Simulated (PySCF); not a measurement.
## Assigning NMR signals

Cartesian coordinates in Å; atom numbers follow the order of the lines, from 1:
```xyz
24

C    -1.695   -1.039   -0.882
C    -1.114    0.162   -0.123
C    -1.324    1.443   -0.942
C    -1.877    0.308    1.196
C     0.377   -0.055    0.085
C     0.964   -0.110    1.343
C     2.327   -0.306    1.491
C     3.139   -0.453    0.382
C     2.570   -0.401   -0.879
C     1.210   -0.205   -1.022
H    -1.245   -1.142   -1.866
H    -1.514   -1.958   -0.328
H    -2.769   -0.918   -1.011
H    -0.880    2.294   -0.430
H    -2.387    1.635   -1.072
H    -0.870    1.364   -1.926
H    -2.935    0.460    0.989
H    -1.519    1.164    1.762
H    -1.780   -0.589    1.805
H     0.366    0.000    2.233
H     2.755   -0.345    2.483
H     4.202   -0.606    0.497
H     3.190   -0.515   -1.757
H     0.795   -0.169   -2.018
```

All values are calculated (PySCF 2.14): geometry from GFN2-xTB, shielding tensors at PBE0/pcSseg-1 (GIAO). One averaged value for each set of equivalent atoms, no solvent, one computed conformer, relativity neglected.

Referencing at the same level of theory: 13C (186.93 ppm) and 1H (31.72 ppm) against TMS.

Problem. Assign these signals to the numbered atoms. 13C{1H} NMR (computed): δ 156.4 (C), 133.7 (CH), 131.1 (CH), 130.7 (CH), 36.5 (C), 33.3 (CH3).

Solution. 
| δ (ppm) | atoms | environment | reason |
| --- | --- | --- | --- |
| 156.4 | C5 | substituted aromatic carbon | – |
| 133.7 | C7/C9 | aromatic CH | the aromatic region |
| 131.1 | C8 | aromatic CH | – |
| 130.7 | C6/C10 | aromatic CH | – |
| 36.5 | C2 | quaternary sp3 carbon on an aromatic ring | a saturated carbon with 4 carbon neighbours and no heteroatom attached |
| 33.3 | C1/C3/C4 | methyl carbon | saturated and bonded to C and H only |

C8 and C6/C10 lie closer than the usual error of such a calculation, so a measured spectrum could show them in the other order.

Problem. Assign these signals to the numbered atoms. 1H NMR (500 MHz, computed): δ 7.66 (m, 2H), 7.63 (m, 2H), 7.50 (m, 1H), 1.34 (s, 9H).

Solution. 
```tsv
δ (ppm)	atoms	environment	reason
7.66	H20/H24	hydrogen on an aromatic CH	it sits in the deshielding region of the aromatic ring current
7.63	H21/H23	hydrogen on an aromatic CH	–
7.50	H22	hydrogen on an aromatic CH	–
1.34	H11/H12/H13/H14/H15/H16/H17/H18/H19	hydrogen on a methyl carbon	–
```

H20/H24 and H21/H23 lie closer than the usual error of such a calculation, so a measured spectrum could show them in the other order.

Shifts are as computed. Against solution values, carbons near 30 ppm lie about +3 ppm off and those near 130 ppm about +5 ppm. Of 1211 compounds with measured shifts, 218 miss one by over three times the rms of a fit or turn the order of signals round; such compounds aren't used in these exercises. Multiplicities follow the n + 1 count of equivalent neighbours, as no J values were calculated; m marks all less simple cases, F and P coupling included.

Cost: the PBE0/pcSseg-1 NMR shielding run behind this (24 atoms in its input) needed 52 s (wall time) on one thread (processor not recorded).
